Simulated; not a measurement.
All-electron atom: Th in [Rn] 6d2 7s2. Method: Dirac Kohn-Sham, PBE, spin-unpolarised, spherical densities, finite nucleus; open shells are shared between the two j in proportion to 2j + 1; Fermi nuclear charge, rms radius 5.7848 fm; computed with a radial shooting solver on a logarithmic mesh with Libxc functionals.

Spin-orbit splittings of the eigenvalues, e(l+1/2) - e(l-1/2), with zeta = 2 splitting/(2l+1) and mean radii in bohr:

shell  occ.  splitting (eV)  zeta (eV)  <r> j=l-1/2  <r> j=l+1/2
2p        6            3433       2288      0.04746      0.05741
3p        6           786.1      524.1       0.1430       0.1610
3d       10           161.4      64.54       0.1390       0.1443
4p        6           202.6      135.1       0.3303       0.3663
4d       10           37.48      14.99       0.3643       0.3752
4f       14           9.555      2.730       0.3676       0.3731
5p        6           46.39      30.93       0.7288       0.8077
5d       10           6.833      2.733       0.9136       0.9419
6p        6           7.822      5.215        1.720        1.946
6d        2          0.5199     0.2080        3.056        3.231

Timing: the run behind this took 0.26 s on one thread (processor not recorded).
